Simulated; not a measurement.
A made-up structure of C3H5Si (charge +1), singlet:

```csv
atom,x (Å),y (Å),z (Å)
C1,-0.2949,-0.5842,-0.2455
C2,0.2277,0.4378,0.1735
C3,0.8328,1.6302,0.6693
Si4,-1.0277,-2.0256,-0.8423
H5,0.7007,2.4539,-0.0375
H6,-0.7485,-2.2864,0.5254
H7,-2.1684,-1.9479,-1.7668
H8,-0.5172,-3.3412,-0.4293
H9,0.3501,1.9070,1.6148
```

It is relaxed with PBE-D4/def2-SVP and then PBE0-D4/def2-TZVP. Atoms count as bonded within 1.22 times the sum of their covalent radii (H–H: 0.88 Å). The end point is not checked to be a true minimum.

Problem. Does its bonding change? (Judge from chemistry; the calculation decides.)

Solution. The calculation gives: No: no bond forms or breaks.

Where it ends: The first stage lowers the energy by 3.72 eV in 22 steps. It ends as C₃H₅Si ([CH2][C][C][SiH3]), total charge +1:
```xyz
9
angstrom
C -0.4297 -0.5449 -0.0709
C 0.1000 0.5350 0.2316
C 0.6591 1.6990 0.5585
Si -1.1323 -2.2106 -0.5413
H 0.8453 2.4605 -0.1982
H -1.8330 -2.7237 0.6505
H -1.9595 -1.9967 -1.7432
H 0.1639 -2.8875 -0.8145
H 0.9408 1.9126 1.5891
```

Labels in which every atom is bracketed show which atoms are joined, not bond orders.

For scale, one of the runs: PBE0-D4/def2-TZVP relaxation, 160 basis functions, launched by `dft run in.yaml --threads 2 --pin off --events-out ev --progress --plain --max-ram 4352MiB`. The run took about 28 s on 2 CPU threads of an Arm Neoverse V2 (shared host).
